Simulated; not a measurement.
Species: Rg I. Configuration: [Hg] 5f14 6p5 6d10 7s2 (a chosen configuration; the ground configuration is not known). Calculated with a radial shooting solver on a logarithmic mesh with Libxc functionals: scalar-relativistic Kohn-Sham, PBE, spin-polarised, spherical densities, point nucleus; open shells are filled with parallel spins first (spin-orbit coupling, left out, can overturn this in heavy ions).

Radial electron density D(r) = 4 pi r^2 rho(r):

| r (bohr) | D(r) (e/bohr) | spin D(r) |
|---|---|---|
| 0.002498 | 138.4 | 0.000481 |
| 0.003413 | 161.0 | 0.00126 |
| 0.004662 | 174.1 | 0.00307 |
| 0.00637 | 172.5 | 0.00706 |
| 0.008633 | 158.6 | 0.0147 |
| 0.01179 | 145.8 | 0.0281 |
| 0.01611 | 157.4 | 0.0452 |
| 0.02201 | 199.0 | 0.0552 |
| 0.03007 | 231.7 | 0.0399 |
| 0.04108 | 211.7 | 0.00710 |
| 0.05612 | 183.1 | 0.0232 |
| 0.07667 | 215.9 | 0.0949 |
| 0.1047 | 220.6 | 0.0481 |
| 0.142 | 162.0 | 0.00306 |
| 0.1939 | 173.4 | 0.178 |
| 0.2649 | 151.4 | 0.0322 |
| 0.362 | 77.95 | 0.198 |
| 0.4945 | 74.24 | 0.277 |
| 0.6756 | 55.31 | 0.0229 |
| 0.9229 | 29.17 | 1.07 |
| 1.261 | 16.87 | 1.16 |
| 1.723 | 9.150 | 0.345 |
| 2.334 | 4.147 | 0.00134 |
| 3.189 | 1.275 | -0.0265 |
| 4.357 | 0.2270 | -0.00821 |
| 5.952 | 0.01950 | -0.00109 |
| 8.132 | 0.0006022 | -0.0000502 |

D(r) has 5 maxima, at r = 0.00530, 0.0313, 0.0914, 0.215, 0.498 bohr, and minima at 0.0124, 0.0561, 0.156, 0.411 bohr, inside which lie 1.78, 10.54, 30.23, 62.74 electrons.

The calculation behind this took 0.61 s of wall time on one thread (processor not recorded).
